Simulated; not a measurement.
## One reagent, a row of partners

Insertion of a multiple bond into an element–hydrogen or element–carbon bond (the π bond opens): BHF₂ ([F][BH][F]) meets different reagents, and the same bond of it breaks. Each row is one chosen step, not always the lowest open to these reactants.

Gas-phase electronic energies, without zero-point energy, by CCSD(T) at an estimated basis limit (MP2 extrapolated from triple and quadruple zeta, plus CCSD(T) − MP2 in triple zeta); the program, def2-TZVPP and QZVPP, frozen cores, on PBE0-D4/def2-TZVP structures. Extrapolation: Hartree–Fock as exp(−7.88 √X), correlation as X^−2.97. All energies, in kJ/mol, count from the separated reactants, without counterpoise correction; the start and end structures are the complexes reached by relaxing down from the saddle, and deeper ones may exist. Brackets give SMILES, or, where every atom is bracketed, only which atoms are joined. Steps whose reference was doubtful or whose search ended elsewhere are left out.

| reactants | products | broken | formed | start structure | saddle | end structure | saddle by PBE-D4/TZ |
| --- | --- | --- | --- | --- | --- | --- | --- |
| BHF₂ ([F][BH][F]) + CH₃N ([CH2][NH]) | CH₄BF₂N ([CH3][NH][B]([F])[F]) | B–H | B–N, C–H | -74.3 | 82.0 | -239.0 | 48.3 |
| BHF₂ ([F][BH][F]) + CH₂O ([CH2][O]) | CH₃BF₂O ([CH3][O][B]([F])[F]) | B–H | B–O, C–H | -28.4 | ? | -234.3 | 55.7 |
| BHF₂ ([F][BH][F]) + C₂H₄ (C=C) | C₂H₅BF₂ ([CH3][CH2][B]([F])[F]) | B–H | B–C, C–H | -9.9 | 109.6 | -150.5 | 67.9 |

Q: What is the height of the saddle for BHF₂ ([F][BH][F]) + CH₂O ([CH2][O])? (To be estimated.)

A: By the calculation: 82.2 kJ/mol relative to the separated reactants, between the members at 82.0 and 109.6; above its start structure the barrier is 82.2 − (-28.4) ≈ 110.7 kJ/mol.

Q: How do the PBE-D4 saddles lie against the coupled-cluster estimate?

A: All lower, by 26.6 to 41.7 kJ/mol.

T1 diagnostic: at most 0.016.

For scale, one of the runs: CCSD(T)/def2-TZVPP, 225 basis functions (an equivalent command: `dft run in.yaml --threads 4`). The run took 96 s on 4 CPU threads (shared host), with 4 GiB of host memory at its peak.
